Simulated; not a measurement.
`[SiH3][SbH2]` + `C[C@@H]1O[C@H]1C` → `C[C@H]1O[C@@H]1[SbH2]` + `C[SiH3]`  (formal exchange of groups at the Sb–Si bond)

Program: an electronic-structure code. Geometries: PBE0-D4/def2-TZVP. ΔE: electronic, gas phase. CBS: MP2 limit from def2 TZ/QZ plus the TZ coupled-cluster correction, frozen cores. This one scheme is used for every species. def2 core potentials past Kr. For Sb outer-core shells are correlated without core-valence functions, which leaves a few kJ/mol of doubt a bond.

```csv
level,ΔE (kJ/mol)
SCS-MP2/def2-TZVPP,36.0
MP2/CBS(def2),38.5
```

Problem. What does CCSD(T)/CBS give? (An estimate is asked.)

Solution. The calculation gave: +40.8 kJ/mol. The listed levels differ from it by -4.8, -2.3 kJ/mol.

Largest T1 diagnostic among the species: 0.014.

From PBE to PBE0 (25 % exact exchange), in def2-TZVPP and without D4, ΔE moves by +4.2 kJ/mol. In def2-TZVPP, CCSD(T) changes the Hartree–Fock value by −12.4 kJ/mol (the triples alone add −2.2 kJ/mol) and MP2 changes it by −14.7 kJ/mol.

CCSD(T)/CBS has its own doubt, a few kJ/mol and more with outer-core shells, so smaller differences from it don't rank the levels.

Wall-clock times of runs on species here (7 to 13 atoms): PBE0-D4/def2-TZVPP single point (4 runs), 0.7 to 3.8 s each; CCSD(T)/def2-TZVPP single point (4 runs), 3.9 s to 6.9 min each. They ran on 2 to 4 threads of Arm Neoverse V2 (where recorded). Some hosts were shared, and the program was a development build.
